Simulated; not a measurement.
Harmonic frequencies (cm⁻¹) at PBE0-D4/def2-TZVP from the program: 119, 187, 343, 416, 447, 510, 619, 646, 719, 805, 894, 956, 1954, 2200, 3596.

Which molecule is it?
A. `N=[C](O)[AlH2]`
B. `[Cl][Al]1[CH2][O]1`
C. `Br[SiH]1[NH][AlH]1`
D. `[Br][Al]1[NH][SiH2]1`

C.

Wall times of runs on species here: PBE0-D4/def2-TZVP vibrational analysis (4 runs), 74 s to 2.8 min each. They ran on 2 threads of Arm Neoverse V1 or Intel Xeon 6975P-C. Shared hosts; development build.
